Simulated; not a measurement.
Bond length: PBE against PBE0 for 8 species with O–Si bonds (Å; each level at its own relaxed geometries; where no basis is named, def2-TZVP; DFT functionals carry a dispersion term only where D3 is named).

```csv
species,quantity,PBE
"FH5OSi2, F[SiH2]O[SiH3] (C1), singlet",mean O–Si bond,1.647
"H8O3Si3 (SMILES O[SiH2]O[Si@H](O)[SiH3]), singlet",mean O–Si bond,1.658
"ClH5OSi2, [SiH3]O[SiH2]Cl (C1), singlet",mean O–Si bond,1.649
"C2H4OSi2, bonds 1 C–C, 2 C–H, 2 C–Si, 2 H–Si, 2 O–Si (Cs), singlet",mean O–Si bond,1.684
"SiO(CH3)2, singlet",mean O–Si bond,1.539
"Cl2H4O2Si2 (SMILES O[Si@H](Cl)O[SiH2]Cl), singlet",mean O–Si bond,1.644
"H6OSi3, [SiH3][Si@H]1O[SiH2]1 (C1), singlet",mean O–Si bond,1.722
"H8O2Si3 (SMILES O[Si@@H]([SiH3])O[SiH3]), singlet",mean O–Si bond,1.659
```

Question: In which direction, and by how much, should these PBE values differ from PBE0?

Answer: Over these rows PBE lies above PBE0 in 8 and below it in 0. Mean signed difference +0.020 Å (median +0.019), mean absolute 0.020 Å. Range: +0.019 (FH5OSi2, F[SiH2]O[SiH3] (C1), singlet) to +0.023 (H6OSi3, [SiH3][Si@H]1O[SiH2]1 (C1), singlet); nearest: FH5OSi2, F[SiH2]O[SiH3] (C1), singlet; H8O3Si3 (SMILES O[SiH2]O[Si@H](O)[SiH3]), singlet; ClH5OSi2, [SiH3]O[SiH2]Cl (C1), singlet; SiO(CH3)2, singlet; Cl2H4O2Si2 (SMILES O[Si@H](Cl)O[SiH2]Cl), singlet; H8O2Si3 (SMILES O[Si@@H]([SiH3])O[SiH3]), singlet.

```csv
species,quantity,PBE,PBE0,PBE − PBE0
"FH5OSi2, F[SiH2]O[SiH3] (C1), singlet",mean O–Si bond,1.647,1.628,+0.019
"H8O3Si3 (SMILES O[SiH2]O[Si@H](O)[SiH3]), singlet",mean O–Si bond,1.658,1.639,+0.019
"ClH5OSi2, [SiH3]O[SiH2]Cl (C1), singlet",mean O–Si bond,1.649,1.630,+0.019
"SiO(CH3)2, singlet",mean O–Si bond,1.539,1.520,+0.019
"Cl2H4O2Si2 (SMILES O[Si@H](Cl)O[SiH2]Cl), singlet",mean O–Si bond,1.644,1.625,+0.019
"H8O2Si3 (SMILES O[Si@@H]([SiH3])O[SiH3]), singlet",mean O–Si bond,1.659,1.640,+0.019
"C2H4OSi2, bonds 1 C–C, 2 C–H, 2 C–Si, 2 H–Si, 2 O–Si (Cs), singlet",mean O–Si bond,1.684,1.663,+0.021
"H6OSi3, [SiH3][Si@H]1O[SiH2]1 (C1), singlet",mean O–Si bond,1.722,1.699,+0.023
```

PBE0 is itself an approximate functional, so these are differences between two approximations. How the rows were picked: each rests on the lowest structure that PBE0 found for a species, here main-group singlets alone whose bonds of this kind lie within 0.06 Å of each other, and only if it has the bonds drawn (isomer and cluster sets apart). 56 such values of this class stand on points that pass the checks (modes over 15 cm⁻¹, clear bonding, no singlet with degenerate open orbitals and, where defined, T1 under 0.022 for singlets or 0.03 for open shells and <S²> within 0.1 of the pure value); species with a large T1 in CCSD(T) are not taken. For 52 of them PBE reaches like points (same bonds, angles within 12°, torsions within 30°, angle sums at three-coordinate atoms within 8°) that pass too; the other 4 are left out, so the spread may be understated. These 8, one a species, are a random draw from those not tabulated elsewhere. Differences are taken before rounding.
